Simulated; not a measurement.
Q: Charge is removed step by step from the 6d level of Mc, starting from [Rn] 5f14 6d10 7s2 7p3. Calculated with a radial shooting solver on a logarithmic mesh with Libxc functionals: scalar-relativistic Kohn-Sham, PBE, spin-unpolarised, spherical densities, finite nucleus; Fermi nuclear charge, rms radius 6.1 fm (estimated from 0.836 A^(1/3) + 0.57 fm). At the starting occupation the eigenvalue is -21.743 eV. Estimate the energy to remove one whole electron from this level, the eigenvalue at the end, and how far E(n) bends from a straight line.

A: Delta-SCF 27.163 eV; final eigenvalue -32.879 eV; the deviation from the straight line is -1.393 eV at 0.5 electron removed, the largest on the grid computed. Slater's transition state (half an electron removed) gives 27.107 eV. Integrating minus the eigenvalue over the occupation (Janak's theorem) gives 27.175 eV. In this scalar-relativistic scheme the density is built from large components alone, so the theorem holds only approximately. The mean slope of the eigenvalue, de/dn, is 11.1 eV per electron.

Timing: 5 timed runs behind this took 0.15 to 0.16 s of wall time each (median 0.15 s), on one thread (processor not recorded).
